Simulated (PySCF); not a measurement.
fac-MoBr3(NCMe)3, C6H9Br3MoN3 (quartet state).
Bonds: Mo1–Br2, Mo1–N3, Mo1–Br9, Mo1–N10, Mo1–Br16, Mo1–N17, N3–C4, C4–C5, N10–C11, C11–C12, N17–C18, C18–C19. Hydrogens: H6, H7, H8 on C5; H13, H14, H15 on C12; H20, H21, H22 on C19.

The calculation used PySCF, PBE0-D3(BJ)/def2-SVP geometry optimisation, gas phase, def2 core potentials past Kr.

(1) List the bond lengths and angles at this level.

## Answers

(1) 
| bond | length (Å) |
| --- | --- |
| Mo1–Br2, Mo1–Br9, Mo1–Br16 | 2.526 |
| Mo1–N3, Mo1–N10, Mo1–N17 | 2.140 |
| N3–C4, N10–C11, N17–C18 | 1.154 |
| C4–C5, C11–C12, C18–C19 | 1.445 |
| C5–H6 and 8 like bonds | 1.100 |

Bonds in one row agree within 0.01 Å and their mean is given. A selection of angles:
| angle | degrees |
| --- | --- |
| Br2–Mo1–N3 | 176.9 |
| Br2–Mo1–Br9 | 96.8 |
| Br2–Mo1–N10 | 85.3 |
| N3–Mo1–N10 | 92.8 |
| N3–Mo1–N17 | 92.3 |
| Mo1–N3–C4 | 165.5 |
| N3–C4–C5 | 176.2 |

Mo1 (molybdenum bonded to 3 Br and 3 N) is octahedral (the three widest angles are 176.9°, 176.8° and 176.7°, the others run from 85.0° to 97.0°). All 3 Br–Mo bonds measure 2.525 to 2.527 Å. All 3 C–N bonds measure 1.154 Å. All 3 Mo–N bonds measure 2.138 to 2.141 Å. All 3 C–C bonds measure 1.445 Å.

Stationary, but not proved a minimum. ⟨S²⟩ = 3.773 (exact for a quartet: 3.75). The optimiser warned: forces and energy converged, displacements not (flat surface).

Time and hardware: the PBE0-D3(BJ)/def2-SVP geometry optimisation behind this (22 atoms in its input) took 1.8 h (wall time) on one thread of Intel Xeon at 2.5 GHz, with a peak memory of 2.5 GiB. The host was shared, so the time is rough.
